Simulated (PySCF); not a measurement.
Isomers of C3H8Si. All species are isolated molecules in the gas phase. One relaxed conformer stands for each flexible species; it need not be the lowest. Strings in code marks are SMILES.

Computed with PBE0-D3(BJ)/def2-TZVP in PySCF 2.14.0. All candidates: neutral, multiplicity 1. 

```yaml
HOMO: -5.86 eV
HOMO–LUMO gap: 4.90 eV
LUMO: -0.95 eV
```

Problem. Say which member has these values.
A) `CC(C)=[SiH2]`
B) `C/C=C/[SiH3]`
C) `C/C=[SiH]/C`
D) `C=[SiH]CC` (C–Si–C–C torsion 1°)

Solution. A, `CC(C)=[SiH2]`. The others give `C/C=[SiH]/C`: -5.80 eV, 5.30 eV, -0.50 eV; `C/C=C/[SiH3]`: -7.54 eV, 7.36 eV, -0.18 eV; `C=[SiH]CC` (C–Si–C–C torsion 1°): -6.21 eV, 5.59 eV, -0.61 eV
